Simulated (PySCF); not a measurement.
**How the electrostatic solvation energy scales with the dielectric constant**

System: CH6SSi (SMILES CS[SiH3]), singlet, at a GFN2-xTB geometry. Level: PBE0/cc-pVDZ in PySCF. Sums are taken with unrounded values, so a last digit can differ.

IEF-PCM at a fixed geometry gives E(solvent) - E(gas) = -2.33 kcal/mol in dimethylsulfoxide (ε = 46.826). Other solvents: tetrahydrofuran (ε = 7.4257), toluene (ε = 2.3741), n-hexane (ε = 1.8819).

Task: Estimate the other solvents by scaling with f(ε) = (ε - 1)/(2ε + 1) (Onsager, for a dipole).

Result: f = 0.4842 for dimethylsulfoxide; each estimate is -2.33 × f(ε)/0.4842.
| solvent | f(ε) | estimate (kcal/mol) | IEF-PCM run (kcal/mol) |
|---|---|---|---|
| tetrahydrofuran | 0.4054 | -1.95 | -1.91 |
| toluene | 0.2390 | -1.15 | -1.08 |
| n-hexane | 0.1851 | -0.89 | -0.82 |
The scaling leaves out higher multipoles, the cavity's shape and the solute's polarisation. Cavity and dispersion terms are in neither column.
